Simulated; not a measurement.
Reactions of CH5ClGaN (`[CH3][Ga]([NH2])[Cl]`).

Gas-phase electronic energies from the program, PBE0-D4/def2-TZVP geometries. CCSD(T)/CBS adds triple-zeta CCSD(T) − MP2 to the extrapolated MP2 energy (def2 sets, frozen cores). This one scheme is used for every species. Elements past krypton have def2 core potentials. For Ga, I, In outer-core shells are correlated without core-valence functions, which leaves a few kJ/mol of doubt a bond. Scalar relativity is left out up to krypton. Each species was taken in one conformer, which may not be the lowest.

Order these by ΔE at CCSD(T)/CBS, lowest first. (Best estimate.)
A. `[CH3][Ga]([NH2])[Cl]` + CH₄ → `[CH3][Ga]([CH3])[NH2]` + HCl
B. `[CH3][Ga]([NH2])[Cl]` + `[F][In]([F])[I]` → `[CH3][Ga]([Cl])[I]` + `[NH2][In]([F])[F]`
C. `[CH3][Ga]([NH2])[Cl]` + NH₃ → `[CH3][Ga]([NH2])[NH2]` + HCl
D. `[CH3][Ga]([NH2])[Cl]` + H–F → `[NH2][Ga]([F])[Cl]` + CH₄
E. `[CH3][Ga]([NH2])[Cl]` + `[SiH3][GaH][SH]` → `[CH3][Ga]([NH2])[SH]` + `[SiH3][GaH][Cl]`
F. `[CH3][Ga]([NH2])[Cl]` + HI → `[CH3][Ga]([Cl])[I]` + NH₃
G. `[CH3][Ga]([NH2])[Cl]` + H₂ → `[CH3][GaH][Cl]` + NH₃
H. `[CH3][Ga]([NH2])[Cl]` + NH₃ → `[NH2][Ga]([NH2])[Cl]` + CH₄

F (-88.4 kJ/mol), D (-76.2 kJ/mol), H (-37.9 kJ/mol), E (+13.2 kJ/mol), G (+33.3 kJ/mol), B (+41.9 kJ/mol), C (+93.8 kJ/mol), A (+144.8 kJ/mol).

Largest T1 diagnostic: 0.016, for `[NH2][In]([F])[F]`.

Wall-clock times of runs on species here: PBE0-D4/def2-TZVP vibrational analysis (18 runs), 0.15 s to 4.1 min each. They ran on 2 to 4 threads of various AMD EPYC, Arm Neoverse and Intel Xeon processors (where recorded), plus one NVIDIA H100 GPU for one of the runs. Some shared hosts and GPUs; development build.
